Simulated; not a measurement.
Reactions of C$_{2}$H$_{6}$OSn, SMILES `[CH3][SnH2][CH]=O`.

Calculated with an electronic-structure code (gas phase, PBE0-D4/def2-TZVP geometries, no zero-point term in ΔE). CCSD(T)/CBS is the MP2 limit (def2-TZVPP, def2-QZVPP) plus CCSD(T) − MP2 in def2-TZVPP, frozen cores. This one scheme is used for every species, atoms too. Functionals use def2-TZVPP. Open shells (•) are unrestricted, without spin–orbit coupling. Spin–orbit coupling would lower the free atoms: a little for C, O; strongly for Sn. Elements past krypton have def2 core potentials. For Ge, Se, Sn outer-core shells are correlated without core-valence functions, so the limit isn't a true one: a few kJ/mol of doubt a bond, and 10 to 20 or more in all where bonds break to atoms. Scalar relativity is left out up to krypton. Each species was taken in one conformer, which may not be the lowest.

```json
{"reaction": "`[CH3][SnH2][CH]=O` + `[OH][AlH2]` → `[CH3][SnH2][O][AlH2]` + `C=O`", "CCSD(T)/CBS(def2) (kcal/mol)": "-15.1"}
{"reaction": "`[CH3][SnH2][CH]=O` + `[GeH3][SeH]` → `O=C[Se][GeH3]` + `[CH3][SnH3]`", "CCSD(T)/CBS(def2) (kcal/mol)": "-7.8"}
{"reaction": "`[CH3][SnH2][CH]=O` → 2 C• + 6 H• + O• + Sn•", "CCSD(T)/CBS(def2) (kcal/mol)": "819.6"}
{"reaction": "`[CH3][SnH2][CH]=O` + H₂ → `O=[CH][SnH3]` + CH₄", "CCSD(T)/CBS(def2) (kcal/mol)": "?"}
{"reaction": "`[CH3][SnH2][CH]=O` + `BN[SiH2]C` → `BN(C)[SiH2]C` + `O=[CH][SnH3]`", "CCSD(T)/CBS(def2) (kcal/mol)": "?"}
{"reaction": "`[CH3][SnH2][CH]=O` → `C[O][Sn][CH3]`", "CCSD(T)/CBS(def2) (kcal/mol)": "-33.1"}
```

(1) Fill in the missing values. (An estimate is asked.)

Largest T1 diagnostic: 0.017, for `C[O][Sn][CH3]`.

Answers

(1) Computed: `[CH3][SnH2][CH]=O` + H₂ → `O=[CH][SnH3]` + CH₄: -7.8 kcal/mol; `[CH3][SnH2][CH]=O` + `BN[SiH2]C` → `BN(C)[SiH2]C` + `O=[CH][SnH3]`: +16.3 kcal/mol.

Wall times of runs on species here (2 to 15 atoms): PBE0-D4/def2-TZVPP single point (13 runs), 0.05 to 5.5 s each on 2 to 4 threads; PBE0-D4/def2-TZVP vibrational analysis (10 runs), 0.15 s to 3.8 min each on 2 to 4 threads, plus one NVIDIA H100 GPU for one of the runs. They ran on various AMD EPYC and Arm Neoverse processors (where recorded). Some hosts and some GPUs were shared, and the program was a development build.
